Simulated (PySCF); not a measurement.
## Unknown compound

An unknown has the formula C₉H₁₃F. Its calculated NMR data are:

¹H NMR (400 MHz, computed): δ 4.62 (m, 1H), 4.42 (m, 1H), 2.16 (m, 1H), 2.10 (m, 1H), 2.02 (m, 1H), 1.81 (m, 1H), 1.78 (m, 1H), 1.63 (m, 1H), 1.62 (m, 1H), 1.37 (m, 1H), 1.22 (m, 1H), 1.15 (m, 1H), 1.00 (m, 1H).

¹³C{¹H} NMR (computed): δ 181.5 (C), 94.1 (CH2), 48.9 (CH), 46.9 (CH), 39.6 (CH), 38.2 (CH2), 37.5 (CH2), 33.4 (CH2), 31.1 (CH2).

Theoretical values (PySCF 2.14.0 with density-fitted response routines): geometry from GFN2-xTB, PBE0/pcSseg-1 with gauge-including orbitals. Non-relativistic Hamiltonian, no solvent, one computed conformer.

Scale: ¹H (σ = 31.72 ppm), ¹³C (σ = 186.93 ppm) vs TMS (reference shieldings calculated alike).

Which candidate is it?
A. C[C@@H]1C[C@@H]2C=C(F)[C@H]1CC2
B. F/C=C/C[C@]12CC[C@H](C1)C2
C. C=C(F)[C@@H]1C[C@H]2CC[C@@H]1C2
D. C=C(C)C(=C)C(=C)CCF

Answers

C. 

Rings plus π bonds: 3 (2 rings in the answer). 9 carbon signals for 9 carbons: no two carbons are equivalent. Carbon types of the structure: 1 × C, 3 × CH, 5 × CH2, which accounts for all hydrogens. δC 181.5: fully substituted alkene carbon. δC 94.1: terminal =CH2 carbon. δC 48.9: allylic sp3 CH; a saturated carbon with 3 carbon neighbours and no heteroatom attached. δC 38.2, 37.5, 33.4, 31.1: sp3 CH2 in a ring; saturated and bonded to C and H only. δH 2.02: hydrogen on an allylic sp3 CH; allylic position.

The others: F/C=C/C[C@]12CC[C@H](C1)C2 would give 8 carbon signals, not 9; C[C@@H]1C[C@@H]2C=C(F)[C@H]1CC2 would give 11 signals for carbon-bound and other non-exchanging H, not 13; C=C(C)C(=C)C(=C)CCF would give 9 signals for carbon-bound and other non-exchanging H, not 13.

Splittings by ¹⁹F in the carbon and heteronuclear signals aren't shown, as no couplings were computed. Shifts are as computed. Against solution values, carbons near 30 ppm lie about +3 ppm off and those near 130 ppm about +5 ppm. Of 1211 compounds with measured shifts, 218 miss one by over three times the rms of a fit or turn the order of signals round; such compounds aren't used in these exercises. Multiplicities follow the n + 1 count of equivalent neighbours, as no J values were calculated; m marks all less simple cases, F and P coupling included.

Run times: 4 timed runs behind this (PBE0/pcSseg-1 NMR shielding; inputs of 23 atoms) took 53 s to 2.4 min of wall time each, on one thread of Arm Neoverse V1 or Intel Xeon at 2.5 GHz (where recorded). Some hosts were shared with other jobs, which can slow a run.
